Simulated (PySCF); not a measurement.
Spinor energies of Am⁹²⁺ (americium, charge +92)

Start: [He] 2s1; 2s1/2 filled at m_j = +1/2. Calculated with PySCF 2.14 in an even-tempered Gaussian basis (16 s from 98 bohr⁻², ratio 2.4; 13 p from 130 bohr⁻², ratio 2.4; 5 d from 390 bohr⁻², ratio 2.6; 4 f from 590 bohr⁻², ratio 2.6): generalised Hartree-Fock with the X2C-1e Hamiltonian and a Gaussian nucleus; one run each with spin-orbit coupling (SO) switched off, then screened by Boettger's factors.

```csv
spinor shell,electrons,"ε, spin-free (eV)","ε, screened SO (eV)",weight of nominal j (screened SO),"rms radius, screened SO (bohr)"
1s1/2,2,-139560.1,-139560.1,1.000,0.0144
2s1/2,1,-35614.8,-35614.8,1.000,0.0566
```

```json
{"quantity": "E (hartree)", "spin-free": "-11697.43149", "screened SO": "-11697.43149"}
{"quantity": "M_J", "spin-free": "1/2", "screened SO": "1/2"}
{"quantity": "⟨J²⟩", "spin-free": "0.750", "screened SO": "0.750"}
{"quantity": "⟨L²⟩", "spin-free": "0.000", "screened SO": "0.000"}
{"quantity": "⟨S²⟩", "spin-free": "0.750", "screened SO": "0.750"}
```

Each row is a mean over spinors that exchange with the open shell spreads.

Breit and QED terms are absent; they matter most for the inner s and p1/2 levels.

Densities and radii are taken from the X2C orbitals without a picture-change correction, which distorts them close to the nucleus.

Without spin-orbit coupling the j labels of p, d and f shells carry no meaning; the spin-free column gives the mean over the occupied spinors of each nl shell.
